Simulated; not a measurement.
Values are calculated unless marked as measured or tabulated.
Q: These are the eigenvalues of the occupied orbitals of an atom or ion with whole-number occupations (eV). Code: a radial shooting solver on a logarithmic mesh with Libxc functionals. Model: scalar-relativistic Kohn-Sham, LDA (Slater exchange, Perdew-Wang correlation), spin-polarised, spherical densities, point nucleus.

1s down: -112977.6
1s up: -112977.6
2s up: -21042.48
2s down: -21042.48
2p up: -17543.92
2p down: -17543.92
3s up: -5297.240
3s down: -5297.091
3p up: -4323.940
3p down: -4323.787
3d up: -3466.719
3d down: -3466.597
4s up: -1344.129
4s down: -1344.015
4p up: -1026.160
4p down: -1026.056
4d up: -702.0392
4d down: -701.9258
4f up: -356.4661
4f down: -356.3052
5s up: -302.2223
5s down: -301.6811
5p up: -204.4451
5p down: -203.7356
5d up: -100.8224
5d down: -99.9195
6s up: -53.6906
6s down: -52.6608
6p up: -30.1058
6p down: -29.2690
5f up: -10.1154
7s up: -10.0552
7s down: -9.8498

Which element is it, and in what charge state? The configuration may be excited. Open shells, if any, are filled with parallel spins first.

A: Z = 91, protactinium, charge +1: Pa+ in [Rn] 5f2 7s2. The list shows which subshells hold electrons but not how many an open one holds; the 1s level, -4151.9 hartree, gives Z - s = 91.1 by -(Z - s)^2/2, which with screening and relativity narrows Z to a few neighbours, and the depths of the outer levels then fix element, charge and occupations together.

Run time: the calculation behind this took 0.35 s of wall time on one thread (processor not recorded).
